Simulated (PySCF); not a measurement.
# Unknowns

PySCF 2.14.0 with density-fitted response routines calculation with PBE0-D3(BJ)/def2-SVP structure, σ from GIAO-PBE0/pcSseg-1 and B3LYP/pcJ-1 coupling constants (spin–dipole term left out of most H,H and C,H couplings); equivalent nuclei averaged, single conformer, in vacuum, non-relativistic Hamiltonian.

Referencing at the same level of theory: $^{1}$H (σ = 31.27 ppm) and $^{13}$C (σ = 184.41 ppm) against TMS. Multiplet labels drop J under 1 Hz and among equivalent protons, and merge close values. Unscaled 3J(H,H) run several per cent high. Shifts are as computed. Against solution values, carbons near 30 ppm lie about +2 ppm off and those near 130 ppm about +4 ppm. Of 246 compounds with measured shifts, 49 miss one by over three times the rms of a fit or turn the order of signals round; such compounds aren't used in these exercises. Across acyclic CH2–CH2 and CH–CH2 bonds, 3J(H,H) assumes equally populated rotamers. OH and NH positions are gas-phase values without hydrogen bonding to other molecules.

Question: C5H6O2. $^{1}$H NMR (600 MHz, computed): δ 7.37 (d, J = 2.3 Hz, 1H), 6.47 (dd, J = 3.6, 2.3 Hz, 1H), 6.31 (d, J = 3.6 Hz, 1H), 4.55 (s, 2H), 0.55 (br s, 1H). $^{13}$C{$^{1}$H} NMR (computed): δ 159.2, 145.9, 116.2, 111.7, 60.1. What is it?

Answer: `OCc1ccco1`. Rings plus π bonds: 3 (1 ring in the answer). 5 carbon signals for 5 carbons: no two carbons are equivalent. Carbon types of the structure: 1 × C, 3 × CH, 1 × CH2, leaving 1 H on heteroatoms. δC 159.2: substituted aromatic carbon next to the ring oxygen. δC 145.9: aromatic CH next to the ring oxygen. δC 116.2, 111.7: aromatic CH. δC 60.1: sp3 CH2 bonded to O, on an aromatic ring; pulled downfield by the heteroatom. The protons at 6.31 and 6.47 share a coupling of 3.6 Hz (vicinal, an ortho-type coupling).

The shifts were computed for this structure.

Question: C4H10O. $^{1}$H NMR (500 MHz, computed): δ 3.29 (s, 3H), 2.94 (t, J = 8.0 Hz, 2H), 1.51 (sext, J = 8.3 Hz, 2H), 0.86 (t, J = 8.6 Hz, 3H). $^{13}$C{$^{1}$H} NMR (computed): δ 77.3 (CH2), 59.3 (CH3), 26.2 (CH2), 11.3 (CH3). Give a structure.

Answer: `CCCOC`. The formula gives 0 degrees of unsaturation. 4 carbon signals for 4 carbons: no two carbons are equivalent. Carbon types of the structure: 2 × CH2, 2 × CH3, which accounts for all hydrogens. δC 77.3: sp3 CH2 bonded to O; the inductive effect lowers its shielding. δC 11.3: methyl carbon; saturated and bonded to C and H only. δH 3.29: hydrogen on a methyl carbon bonded to O; its carbon carries O, an electronegative neighbour. δH 0.86: hydrogen on a methyl carbon; far from electronegative atoms and π systems. The protons at 0.86 and 1.51 share a coupling of 8.6 Hz (vicinal). The protons at 1.51 and 2.94 share a coupling of 8.0 Hz (vicinal).

The data come from this structure; uniqueness wasn't tested.

Wall-clock times with 13 to 15 atoms in the input: PBE0/pcSseg-1 NMR shielding (2 runs), 7.6 to 11 s each; B3LYP/pcJ-1 indirect spin-spin coupling (2 runs), 16 to 22 s each. They ran on one thread (processor not recorded). This isn't a like-for-like benchmark.
